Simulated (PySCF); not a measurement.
HS2, charge +1, singlet, geometry from GFN2-xTB of the parent state (a state made from the parent by changing its charge); CAMB3LYP/6-31G run with PySCF.

PySCF was given this input:
```python
from pyscf import gto, scf, dft

mol = gto.Mole()
mol.atom = '''
    S     0.91067831   -0.45184823   -0.02081956
    S    -0.80573747    0.48637639    0.01910795
    H    -1.67905351   -0.55245053    0.02738580
'''
mol.basis = '6-31g'
mol.charge = 1
mol.verbose = 4
mol.build()

mf = dft.RKS(mol)
mf.xc = 'camb3lyp'
mf.kernel()
```

The log (banner, timings and long lists left out):

```
PySCF version 2.14.0

[INPUT] verbose = 4
[INPUT] num. atoms = 3
[INPUT] num. electrons = 32
[INPUT] charge = 1
[INPUT] spin (= nelec alpha-beta = 2S) = 0
[INPUT] symmetry False subgroup None
[INPUT] Mole.unit = angstrom
[INPUT] Symbol           X                Y                Z      unit          X                Y                Z       unit  Magmom
[INPUT]  1 S      0.910678310000  -0.451848230000  -0.020819560000 AA    1.720932593482  -0.853869404569  -0.039343266434 Bohr   0.0
[INPUT]  2 S     -0.805737470000   0.486376390000   0.019107950000 AA   -1.522623146600   0.919118170555   0.036108792302 Bohr   0.0
[INPUT]  3 H     -1.679053510000  -0.552450530000   0.027385800000 AA   -3.172951282390  -1.043980199071   0.051751661702 Bohr   0.0

nuclear repulsion = 78.7451638534672
number of shells = 16
number of NR pGTOs = 96
number of NR cGTOs = 28
basis = 6-31g
ecp = {}

******** <class 'pyscf.dft.rks.RKS'> ********
method = RKS
initial guess = minao
damping factor = 0
level_shift factor = 0
DIIS = <class 'pyscf.scf.diis.CDIIS'>
diis_start_cycle = 1
diis_space = 8
diis_damp = 0
SCF conv_tol = 1e-09
SCF conv_tol_grad = None
SCF max_cycles = 50
direct_scf = True
direct_scf_tol = 1e-13
XC library pyscf.dft.libxc version 7.1.2
    S. Lehtola, C. Steigemann, M. J. T. Oliveira, and M. A. L. Marques,  SoftwareX 7, 1–5 (2018)
XC functionals = camb3lyp
    T. Yanai, D. P. Tew, and N. C. Handy,  Chem. Phys. Lett. 393, 51 (2004)
radial grids:
    Treutler-Ahlrichs [JCP 102, 346 (1995); DOI:10.1063/1.469408] (M4) radial grids

becke partition: Becke, JCP 88, 2547 (1988); DOI:10.1063/1.454033
pruning grids: <function nwchem_prune>
grids dens level: 3
symmetrized grids: False
atomic radii adjust function: <function treutler_atomic_radii_adjust>
small_rho_cutoff = 0
Set gradient conv threshold to 3.16228e-05
Initial guess from minao.
tot grids = 47568
init E= -797.034353351167
  HOMO = -0.277254928375388  LUMO = -0.225823491633107  gap/eV = 1.39952
cycle= 1 E= -796.442797198791  delta_E= 0.592  |g|= 0.352  |ddm|= 2.06
  HOMO = -0.606099773165023  LUMO = -0.450799374669733  gap/eV = 4.22594
cycle= 2 E= -796.443795206217  delta_E= -0.000998  |g|= 0.383  |ddm|= 1.09
  HOMO = -0.625466091832169  LUMO = -0.437531332147453  gap/eV = 5.11397
cycle= 3 E= -796.491580646878  delta_E= -0.0478  |g|= 0.12  |ddm|= 0.648
  HOMO = -0.597241002351241  LUMO = -0.415045507888759  gap/eV = 4.95779
cycle= 4 E= -796.496790865072  delta_E= -0.00521  |g|= 0.0121  |ddm|= 0.181
  HOMO = -0.599781746648817  LUMO = -0.416193282955436  gap/eV = 4.99570
cycle= 5 E= -796.496851989814  delta_E= -6.11e-05  |g|= 0.00217  |ddm|= 0.0219
  HOMO = -0.599722188074807  LUMO = -0.415839775018965  gap/eV = 5.00370
cycle= 6 E= -796.496855959322  delta_E= -3.97e-06  |g|= 0.00113  |ddm|= 0.00654
  HOMO = -0.599916048635482  LUMO = -0.41596348726841  gap/eV = 5.00560
cycle= 7 E= -796.496856731207  delta_E= -7.72e-07  |g|= 6.43e-05  |ddm|= 0.00336
  HOMO = -0.599912808864167  LUMO = -0.415954017928333  gap/eV = 5.00577
cycle= 8 E= -796.496856735731  delta_E= -4.52e-09  |g|= 8.35e-06  |ddm|= 0.000311
  HOMO = -0.599911448297149  LUMO = -0.415952457186567  gap/eV = 5.00578
cycle= 9 E= -796.496856735784  delta_E= -5.29e-11  |g|= 1.13e-06  |ddm|= 3.4e-05
  HOMO = -0.599911722110851  LUMO = -0.415952737705458  gap/eV = 5.00578
Extra cycle  E= -796.496856735785  delta_E= -7.96e-13  |g|= 1.23e-06  |ddm|= 5.63e-06
converged SCF energy = -796.496856735785
```
